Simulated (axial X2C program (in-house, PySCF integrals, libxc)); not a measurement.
# Spin–orbit effects down a group: molecules with Ge (ions), PBE0

Calculated with an axial X2C code built on PySCF integrals, spin-free (one-electron X2C) or two-component (2c: spin–orbit coupling with atomic mean-field Coulomb and Gaunt terms, which also bring small scalar terms), in Dyall basis sets with cores contracted in-house; open shells are unrestricted.

Basis sets: At dyall-acv3z, Br dyall-acv3z, Cl dyall-av3z, F dyall-av3z, Ge dyall-acv3z, I dyall-acv3z.

| molecule | spin-free state | Re (Å) | ωe (cm⁻¹) | De (eV) | 2c state | Re 2c (Å) | ωe 2c (cm⁻¹) | De 2c (eV) |
| --- | --- | --- | --- | --- | --- | --- | --- | --- |
| GeF⁻ | M_S = 1, Λ = 0 | 1.841 | 510.8 | 3.08 | Ω = 1 | 1.841 | 510.4 | n/a |
| GeCl⁻ | M_S = 1, Λ = 0 | 2.351 | 278.0 | 1.92 | Ω = 1 | 2.352 | 277.7 | n/a |
| GeBr⁻ | M_S = 1, Λ = 0 | 2.516 | 200.8 | 1.74 | Ω = 1 | 2.518 | 200.4 | n/a |
| GeI⁻ | M_S = 1, Λ = 0 | 2.734 | 164.7 | 1.55 | Ω = 1 | 2.738 | 163.7 | n/a |
| GeAt⁻ | M_S = 1, Λ = 0 | 2.826 | 146.8 | 1.50 | Ω = 1 | 2.850 | 141.3 | n/a |

Q: Work out the shifts from the spin-free to the two-component result.

A: 

| molecule | 2c state | ΔRe (Å) | Δωe (cm⁻¹) | ΔDe (eV) |
| --- | --- | --- | --- | --- |
| GeF⁻ | Ω = 1 | 0.000 | -0.4 | n/a |
| GeCl⁻ | Ω = 1 | 0.001 | -0.3 | n/a |
| GeBr⁻ | Ω = 1 | 0.002 | -0.4 | n/a |
| GeI⁻ | Ω = 1 | 0.004 | -1.0 | n/a |
| GeAt⁻ | Ω = 1 | 0.024 | -5.5 | n/a |

Shifts of one unit in the last digit are rounding.

Fragments in 2c: Ge + F-, Ge + Cl-, Br- + Ge, I- + Ge, At- + Ge. Each entry is the lowest single determinant of a limited PBE0 search at one distance. De goes to single-determinant-based atoms at the same level (for ions the charge split of lowest energy) and is withheld (n/a) where an atom does not fit its ground term or J level. Main or longest-lived isotopes. One determinant is a doubtful description, or other states lie close, for GeF⁻, GeCl⁻, GeBr⁻, GeI⁻, GeAt⁻; these need not be ground states, and all values refer to the states named. Some open-shell Ω = 0 determinants are out of reach, so the Ω given for GeF⁻, GeCl⁻, GeBr⁻, GeI⁻, GeAt⁻ need not be the lowest component. With several unpaired electrons the Ω given is that of one determinant, not necessarily of the lowest component. The functionals have no current term, which raises determinants with orbital currents.

Cost: 10 timed runs behind this (inputs of 2 atoms) needed 3.7 to 19 s of wall time each (median 6.6 s), on one thread of various Arm Neoverse and Intel Xeon processors. The hosts were shared, so the times are rough.
